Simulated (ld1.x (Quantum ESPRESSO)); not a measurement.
Pseudopotential generation for nobelium: TM, PBEsol, scalar-relativistic.

Input for ld1.x (Quantum ESPRESSO) 7.5:

```
&input
   title='No', zed=102., rel=1, dft='PBESOL', iswitch=3,
   config='[Rn] 5f14 6d-2 7s2 7p0',
   nld=3, rlderiv=1.90, eminld=-7.0, emaxld=5.0, deld=0.02
 /
 &inputp
   pseudotype=2, tm=.true., lloc=2,
   nlcc=.false.,
   file_pseudopw='No.UPF', file_wfcaegen='ae.wfc', file_wfcncgen='nc.wfc', file_beta='beta', file_chi='chi'
 /
3
6S  1  0   2.00   0.00  1.25  1.25  0.0
6P  2  1   6.00   0.00  1.75  1.75  0.0
6D  3  2  -2.00   0.05  1.60  1.60  0.0
 &test
   configts(1)='6s2 6p6 7s2 7p0'
 /
```

Command:

```bash
ld1.x < No.in > No.out
```

Output (shortened: banner, matrices, multipoles, cross overlaps and the repeated all-electron block are left out):

```
Program LD1 v.7.5
     --------------------------- All-electron run ----------------------------

     No
     scalar relativistic calculation

     atomic number is102.00
     dft =PBESOL   lsd =0 sic =0 latt =0  beta=0.20 tr2=1.0E-14
     Exchange-correlation= PBESOL
                           (   1   4  10   8   0   0   0)
     mesh =1299 r(mesh) =  99.48702 a.u. xmin = -7.00 dx = 0.01250
     1 Ry =  13.60569312 eV, c = 137.03599908

     n l     nl                  e(Ry)          e(Ha)          e(eV)
     1 0     1S 1( 2.00)    -11056.2472     -5528.1236   -150427.9059
     2 0     2S 1( 2.00)     -2153.9468     -1076.9734    -29305.9396
     2 1     2P 1( 6.00)     -1708.8573      -854.4286    -23250.1876
     3 0     3S 1( 2.00)      -560.7474      -280.3737     -7629.3573
     3 1     3P 1( 6.00)      -440.2179      -220.1090     -5989.4700
     4 0     4S 1( 2.00)      -150.8185       -75.4093     -2051.9909
     4 1     4P 1( 6.00)      -111.7026       -55.8513     -1519.7919
     3 2     3D 1(10.00)      -353.2778      -176.6389     -4806.5897
     5 0     5S 1( 2.00)       -34.8299       -17.4150      -473.8854
     5 1     5P 1( 6.00)       -22.2148       -11.1074      -302.2472
     4 2     4D 1(10.00)       -78.5760       -39.2880     -1069.0810
     6 0     6S 1( 2.00)        -4.7118        -2.3559       -64.1071
     5 2     5D 1(10.00)       -10.7635        -5.3817      -146.4447
     4 3     4F 1(14.00)       -45.4973       -22.7486      -619.0218
     6 1     6P 1( 6.00)        -1.8872        -0.9436       -25.6760
     5 3     5F 1(14.00)        -0.4266        -0.2133        -5.8046
     7 0     7S 1( 2.00)        -0.3055        -0.1527        -4.1562
     7 1     7P 1( 0.00)        -0.0552        -0.0276        -0.7506

     final scf error:  5.2E-15 reached in  40 iterations

     Etot =  -73168.115303 Ry,  -36584.057651 Ha, -995502.923195 eV

     Ekin =   91059.469088 Ry,   45529.734544 Ha, 1238927.192352 eV
     Encl = -189924.387042 Ry,  -94962.193521 Ha,-2584052.926668 eV
     Eh   =   26824.684156 Ry,   13412.342078 Ha,  364968.420751 eV
     Exc  =   -1127.881505 Ry,    -563.940752 Ha,  -15345.609630 eV

     normalization and overlap integrals

     s(1S/1S) =  1.000000  <r> =   0.0116  <r2> =    0.0002  r(max) =   0.0066
     s(2S/2S) =  1.000000  <r> =   0.0486  <r2> =    0.0028  r(max) =   0.0408
     s(2P/2P) =  1.000000  <r> =   0.0469  <r2> =    0.0027  r(max) =   0.0360
     s(3S/3S) =  1.000000  <r> =   0.1258  <r2> =    0.0182  r(max) =   0.1165
     s(3P/3P) =  1.000000  <r> =   0.1329  <r2> =    0.0205  r(max) =   0.1225
     s(4S/4S) =  1.000000  <r> =   0.2698  <r2> =    0.0822  r(max) =   0.2592
     s(4P/4P) =  1.000000  <r> =   0.2960  <r2> =    0.0995  r(max) =   0.2830
     s(3D/3D) =  1.000000  <r> =   0.1216  <r2> =    0.0173  r(max) =   0.1003
     s(5S/5S) =  1.000000  <r> =   0.5445  <r2> =    0.3315  r(max) =   0.5221
     s(5P/5P) =  1.000000  <r> =   0.6212  <r2> =    0.4331  r(max) =   0.5916
     s(4D/4D) =  1.000000  <r> =   0.3057  <r2> =    0.1074  r(max) =   0.2830
     s(6S/6S) =  1.000000  <r> =   1.2032  <r2> =    1.6204  r(max) =   1.0915
     s(5D/5D) =  1.000000  <r> =   0.7161  <r2> =    0.5825  r(max) =   0.6538
     s(4F/4F) =  1.000000  <r> =   0.2946  <r2> =    0.1006  r(max) =   0.2435
     s(6P/6P) =  1.000000  <r> =   1.5654  <r2> =    2.7782  r(max) =   1.3499
     s(5F/5F) =  1.000000  <r> =   1.0598  <r2> =    1.4110  r(max) =   0.7886
     s(7S/7S) =  1.000000  <r> =   3.7409  <r2> =   15.9952  r(max) =   3.1190
     s(7P/7P) =  1.000000  <r> =   6.3617  <r2> =   47.4997  r(max) =   4.9532

     ------------------------ End of All-electron run ------------------------

     --------------------- Generating NC pseudopotential ---------------------

      Generating local pot.: lloc=2, matching radius rcloc =   1.6000

      Wfc   6S  rcut= 1.252  Using Troullier-Martins method

      Wfc   6P  rcut= 1.733  Using Troullier-Martins method

       Warning: n=2, l=0 expected 1 nodes, found 2
       Setting wfc to zero for this iteration
       (This warning will only be printed once per wavefunction)

     ------------------- End of pseudopotential generation -------------------

     Computing logarithmic derivative in   1.90369

       Warning: n=1, l=0 expected 0 nodes, found 1
       Setting wfc to zero for this iteration
       (This warning will only be printed once per wavefunction)

     Message from routine run_pseudo:
     Warning: convergence not achieved
     Computing logarithmic derivative in   1.90369
     Computing the partial wave expansion
     R is outside the sphere for l=    0 j= 0.00
     R is outside the sphere for l=    1 j= 0.00
       no projector for channel:   2

     ---------------------- Testing the pseudopotential ----------------------

     No
     scalar relativistic calculation

     atomic number is102.00   valence charge is 10.00
     dft =PBESOL   lsd =0 sic =0 latt =0  beta=0.20 tr2=1.0E-14
     mesh =1299 r(mesh) =  99.48702 xmin = -7.00 dx = 0.01250

     n l     nl             e AE (Ry)        e PS (Ry)    De AE-PS (Ry)
     1 0     6S   1( 2.00)       -4.71179       -4.71186        0.00007
     2 1     6P   1( 6.00)       -1.88715       -1.88717        0.00001
     2 0     7S   1( 2.00)       -0.30547       -0.30547        0.00000
     3 1     7P   1( 0.00)       -0.05517       -0.05924        0.00407

     eps = 1.6E-10  iter =201

     Etot =  -73168.115303 Ry,  -36584.057651 Ha, -995502.923195 eV
     Etotps =   -57.913087 Ry,     -28.956544 Ha,    -787.947692 eV

     Ekin =      18.150556 Ry,       9.075278 Ha,     246.950890 eV
     Encl =     -98.506068 Ry,     -49.253034 Ha,   -1340.243332 eV
     Ehrt =      38.920885 Ry,      19.460443 Ha,     529.545619 eV
     Ecxc =      -7.837676 Ry,      -3.918838 Ha,    -106.637015 eV
     Epseu=      -8.640784 Ry,      -4.320392 Ha,    -117.563854 eV

     ---------------------- End of pseudopotential test ----------------------
```

Generation and configuration tests took about 8.2 s on one core of a shared server CPU.
